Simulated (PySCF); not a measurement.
Screening by computed properties: pick the candidate that meets the target.

All species are isolated and taken at one optimised geometry, non-relativistic unless stated; the electronic structure was computed with PySCF and density fitting.

Dipoles, sizes and rotational constants follow the conformer. The torsions of the flexible species, by atom-mapped SMILES:
- `[CH3:1][C@H:2]([F:3])[S:4]([CH3:5])(=[O:6])=[O:7]`: C1–C2–S4–C5 161°
- `[CH3:1]/[CH:2]=[CH:3]/[CH2:4][C:5]#[O+:6]`: C2–C3–C4–C5 91°
- `[CH3:1][Si@@H:2]([OH:3])[SiH2:4][SiH3:5]`: C1–Si2–Si4–Si5 -99°, H–O3–Si2–C1 -52°
- `[CH3:1][SiH2:2][SiH2:3][O:4][SiH3:5]`: C1–Si2–Si3–O4 169°, Si2–Si3–O4–Si5 -71°
- `[N:1]#[C:2][C:3]1=[CH:4][CH2:5][C@@H:6]1[O:7][CH:8]=[O:9]`: C5–C6–O7–C8 132°, C6–O7–C8–O9 -1°

Problem. Wanted: lowest triplet excitation (Tamm–Dancoff) below 5.4 eV (TDA PBE0/def2-SVPD) and lowest singlet excitation below 5 eV (TDDFT PBE0/def2-SVPD), at GFN2-xTB geometries. Which candidate meets both?
A. `C/C=C/CC#[O+]`
B. `C[C@H](F)S(C)(=O)=O`
C. `C[SiH2][SiH2]O[SiH3]`
D. `C[Si@@H](O)[SiH2][SiH3]`

Solution. A. Computed values:
```
                species  lowest triplet excitation (Tamm–Dancoff)  lowest singlet excitation
          C/C=C/CC#[O+]                                   3.46 eV                    3.99 eV
   C[SiH2][SiH2]O[SiH3]                                   5.30 eV                    5.93 eV
C[Si@@H](O)[SiH2][SiH3]                                   5.45 eV                    6.30 eV
    C[C@H](F)S(C)(=O)=O                                   6.93 eV                    7.52 eV
```

Problem. Wanted: HOMO energy between -8.4 eV and -8.1 eV (PBE0/def2-SVPD) and dipole moment above 1.3 D (PBE0/def2-SVPD), at GFN2-xTB geometries. Which candidate meets both?
A. `C[SiH2][SiH2]O[SiH3]`
B. `C[Si@@H](O)[SiH2][SiH3]`
C. `N#CC1=CC[C@@H]1OC=O`
D. `C[C@H](F)S(C)(=O)=O`

Solution. C. Computed values:
```
                species  HOMO energy  dipole moment
    C[C@H](F)S(C)(=O)=O     -8.47 eV         3.29 D
    N#CC1=CC[C@@H]1OC=O     -8.26 eV         4.89 D
C[Si@@H](O)[SiH2][SiH3]     -7.98 eV         1.84 D
   C[SiH2][SiH2]O[SiH3]     -7.80 eV         0.80 D
```

Timing: 5 timed runs behind this (TDDFT PBE0/def2-SVPD; inputs of 13 to 15 atoms) needed 21 to 50 s of wall time each (median 33 s), on one thread of various AMD EPYC, Arm Neoverse and Intel Xeon processors. The hosts were shared, so the times are rough.
